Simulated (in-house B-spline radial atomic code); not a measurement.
Orbital energies and mean radii along the 8-electron series, configuration 1s2 2s2 2p1/2(2) 2p3/2(2). The effective charge is n√(-2ε), a non-relativistic measure. Computed with an all-electron radial atomic-structure program (B-spline basis): Dirac-Hartree-Fock, jj configuration that fills j = l - 1/2 first, finite nuclei.

For ions that NIST doesn't list, the configuration is carried over from the isoelectronic series.

| ion | Z | energy of 2p1/2 (Eh) | mean radius of 2p1/2 (bohr) | energy of 1s1/2 (Eh) | mean radius of 1s1/2 (bohr) | effective charge of 2p1/2 |
| --- | --- | --- | --- | --- | --- | --- |
| Mt101+ | 109 | -1747.15 | 0.032562 | -7061.7 | 0.010322 | 118.23 |
| Ds102+ | 110 | -1793.62 | 0.031917 | -7232.84 | 0.010148 | 119.79 |
| Rg103+ | 111 | -1841.39 | 0.031277 | -7408.14 | 0.0099752 | 121.37 |
| Cn104+ | 112 | -1890.49 | 0.030642 | -7587.24 | 0.0098041 | 122.98 |
| Fl106+ | 114 | ? | ? | ? | ? | ? |
| Mc107+ | 115 | -2046.54 | 0.028762 | -8150.25 | 0.0092992 | 127.95 |
| Lv108+ | 116 | -2101.73 | 0.028143 | -8346.8 | 0.0091339 | 129.67 |
| Ts109+ | 117 | ? | ? | ? | ? | ? |
| Og110+ | 118 | -2217.43 | 0.026914 | -8754.89 | 0.0088064 | 133.19 |

**Question.** Fill in the row of Fl106+.

**Answer.** energy of 2p1/2 (Eh): -1992.98; mean radius of 2p1/2 (bohr): 0.029385; energy of 1s1/2 (Eh): -7958.04; mean radius of 1s1/2 (bohr): 0.0094663; effective charge of 2p1/2: 126.27.

**Question.** Fill in the row of Ts109+.

**Answer.** energy of 2p1/2 (Eh): -2158.66; mean radius of 2p1/2 (bohr): 0.027527; energy of 1s1/2 (Eh): -8548.35; mean radius of 1s1/2 (bohr): 0.0089696; effective charge of 2p1/2: 131.41.

**Question.** How does the screening of 2p1/2 change?

**Answer.** Z less the effective charge goes from -9.23 at Z = 109 to -15.19 at Z = 118.

Time and hardware: 9 timed runs behind this took 0.11 to 0.19 s of wall time each (median 0.17 s), on one thread (processor not recorded).
